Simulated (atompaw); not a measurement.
**Cr: PAW (atompaw) pseudisation with LDA (PW92), scalar-relativistic reference atom.**

atompaw 4.2.0.5 was run on this input:

```
Cr 24
LDA-PW scalarrelativistic loggrid 1500 logderivrange -3 5 201
4 4 3 0 0 0
4 0 0
4 1 0
3 2 5
0 0 0
c
c
c
v
c
c
v
v
2
3.00 2.55 2.30 1.60
y
0.85
n
y
3.35
n
y
-0.1
n
custom rrkj vanderbiltortho sinc
3 -0.5 ultrasoft
3.00
3.00
3.00
3.00
1.80
1.80
PWSCFOUT
UPFDX 0.0125d0 UPFXMIN -7.d0 UPFZMESH 24.d0
END
```

Command:

```bash
atompaw < Cr.input > Cr.log
```

The program printed (summary file):

```
Completed calculations for Cr (AE)

 Exchange-correlation type: LDA, Perdew-Wang correlation

 Radial integration grid is logarithmic
 r0 =   3.4351539E-04 h =   8.2443693E-03   n =      1500 rmax =   8.0000000E+01

 Scalar relativistic calculation

 AEatom converged in  30 iterations
   nz     =  24.00
   delta  =       7.218475292989E-17

 All Electron Orbital energies:
  n  l      occupancy      energy
  1  0      2.0000000E+00 -4.3171800E+02
  2  0      2.0000000E+00 -4.9414312E+01
  3  0      2.0000000E+00 -5.9265594E+00
  4  0      0.0000000E+00 -7.4822836E-01
  2  1      6.0000000E+00 -4.1686234E+01
  3  1      6.0000000E+00 -3.8556370E+00
  4  1      0.0000000E+00 -4.4811239E-01
  3  2      5.0000000E+00 -7.4678328E-01

 Total energy
   Total                    :    -2096.43820411839943

 ---
 Completed calculations for Cr (SC)

 Exchange-correlation type: LDA, Perdew-Wang correlation

 Radial integration grid is logarithmic
 r0 =   3.4351539E-04 h =   8.2443693E-03   n =      1500 rmax =   8.0000000E+01

 Scalar relativistic calculation

 SCatom converged in   1 iterations
   nz     =  24.00
   delta  =       1.100588583854E-18

 Valence Electron Orbital energies:
  n  l      occupancy      energy
   4  0      0.0000000E+00 -7.4822836E-01
   4  1      0.0000000E+00 -4.4811239E-01
   3  2      5.0000000E+00 -7.4678328E-01

 Total energy
   Total                    :    -2096.43820411839306
   Valence                  :     -104.48423683605704

 PAW parameters:
       lmax =            2
         rc =    3.0061424621967801
        irc =         1102
   rc_shape =    2.5702297404125400
    rc_vloc =    2.3089742237199467
    rc_core =    1.6063845934857872
   Vloc: Non norm-conserving form with l= 3;e=  -5.0000E-01
   Projector type: RRKJ pseudization + Vanderbilt ortho.
   Sinc^2 compensation charge shape zeroed at   2.5702E+00

 Number of basis functions     6
 No.   n  nodes  l      Energy         Cp coeff         Occ
  1    4    3    0   -0.7482284E+00  0.2112643E+02  0.0000000E+00
  2  999    4    0    0.8500000E+00  0.4164196E+00  0.0000000E+00
  3    4    2    1   -0.4481124E+00  0.1958890E+02  0.0000000E+00
  4  999    3    1    0.3350000E+01  0.6575287E+00  0.0000000E+00
  5    3    0    2   -0.7467833E+00 -0.1976064E+03  0.5000000E+01
  6  999    1    2   -0.1000000E+00 -0.1501255E+03  0.0000000E+00

 Eigenvalues of overlap operator (in the basis of projectors):
    1        3.04667308E-02
    2        2.21194838E-01
    3        2.11294206E+00
    4        6.50222190E+00
    5        1.43256609E+01
    6        6.90911305E+04

 Orbital leakage outside PAW augmentation regions
   orb  is_core?  %out_of_sphere
   1 0    T           0.00
   2 0    T           0.00
   3 0    T           0.01
   4 0    F          45.44
   2 1    T          -0.00
   3 1    T           0.06
   4 1    F          69.22
   3 2    F           5.46

 Summary of PAW energies
   Total valence energy     :   -104.48423756007827
   Smooth energy            :      5.60923736424929
   One center               :   -110.09347492432757
   Smooth kinetic           :     13.36505876133225
   Vloc energy              :     -1.71388919917567
   Smooth exch-corr         :     -7.13988745911683
   One-center xc            :    -85.64008903553700
```

The run took about 1.7 s on one core of a shared server CPU.
